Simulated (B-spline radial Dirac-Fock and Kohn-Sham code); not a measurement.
# Relativistic shifts of the levels of U⁶¹⁺

System: the U⁶¹⁺ ion in the configuration [Ar] 3d10 4s2 4p1.

Both columns are ΔSCF binding energies of the configuration average from a B-spline atomic structure program: non-relativistic Hartree-Fock with a point nucleus, and Dirac-Fock with a finite nucleus and the Coulomb interaction alone, averaged over the two j levels with weights 2j+1.

| shell | Hartree-Fock (eV) | Dirac-Fock (eV) | shift (eV) | shift (%) |
| --- | --- | --- | --- | --- |
| 1s | 104758.1 | 120135.1 | +15376.92 | +14.68 |
| 2s | 21290.5 | 25597.0 | +4306.49 | +20.23 |
| 2p | 20704.8 | 22234.2 | +1529.44 | +7.39 |
| 3s | 7907.7 | 9102.7 | +1195.00 | +15.11 |
| 3p | 7631.2 | 8126.4 | +495.16 | +6.49 |
| 3d | 7140.3 | 7168.4 | +28.15 | +0.39 |
| 4s | 4005.1 | 4447.2 | +442.10 | +11.04 |
| 4p | 3895.7 | 4093.6 | +197.89 | +5.08 |

Relativity binds 1s, 2s, 2p, 3s, 3p, 3d, 4s, 4p more strongly, among those listed most of all 2s in relative terms.

Values without a named source are computed, but for edge energies of neutral atoms, which are taken from tables.
